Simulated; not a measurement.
The cluster B7C2⁻. Charge -1, multiplicity 1. Geometry B3LYP-D4/def2-SVPD.

```xyz
9

B     1.145   -1.126   -0.808
B    -1.686   -0.100   -1.090
B    -0.889    1.300    1.180
B     1.503   -0.089    0.740
B    -0.470    0.210    0.005
B    -1.988    0.926    0.069
B    -0.354   -0.868   -1.327
C     0.423    0.762    1.229
C     2.315   -1.014    0.002
```

HSE06 is defined as in plane-wave codes, on full-range PBE exchange. The structure comes from a short search, and lower isomers may exist.

(1) Estimate the orbital energies around the gap (eV) with HF/def2-TZVPD, PBE-D4/def2-TZVPD, r2SCAN-D4/def2-TZVPD, PBE0-D4/def2-TZVPD, HSE06-D4/def2-TZVPD.

## Answers

(1) 
```
orbital  HF/def2-TZVPD  PBE-D4/def2-TZVPD  r2SCAN-D4/def2-TZVPD  PBE0-D4/def2-TZVPD  HSE06-D4/def2-TZVPD
 HOMO−9         -11.45              -6.02                 -6.49               -7.60                -7.19
 HOMO−8          -9.57              -4.78                 -5.18               -6.21                -5.79
 HOMO−7          -9.24              -4.73                 -5.01               -5.96                -5.54
 HOMO−6          -8.57              -4.35                 -4.72               -5.79                -5.38
 HOMO−5          -8.23              -3.52                 -3.82               -4.89                -4.48
 HOMO−4          -6.66              -2.81                 -3.06               -3.97                -3.57
 HOMO−3          -6.22              -2.73                 -2.97               -3.83                -3.43
 HOMO−2          -4.83              -2.43                 -2.57               -3.26                -2.88
 HOMO−1          -4.12              -1.77                 -1.90               -2.59                -2.20
   HOMO          -4.11              -1.14                 -1.30               -2.07                -1.70
   LUMO           3.78               0.79                  0.89                1.51                 1.15
 LUMO+1           4.12               1.65                  1.80                2.38                 2.02
 LUMO+2           4.22               2.17                  2.38                2.89                 2.57
 LUMO+3           4.41               2.24                  2.47                2.96                 2.59
 LUMO+4           4.52               2.71                  3.16                3.07                 2.83
 LUMO+5           4.53               3.15                  3.60                3.47                 3.25
```

Timing: 5 timed runs behind this (inputs of 9 atoms) needed 4.1 to 8 s of wall time each (median 7 s), on 4 threads of Arm Neoverse V2. Among them: PBE-D4/def2-TZVPD single point, 4.7 s; r2SCAN-D4/def2-TZVPD single point, 7.5 s; PBE0-D4/def2-TZVPD single point, 8 s. Launch command: `dft run in.yaml --threads 4 --pin off --events-out ev --progress --plain --max-ram 4787MiB`. The times give a sense of scale, and aren't a controlled comparison. The hosts were shared, and the program was a development build.
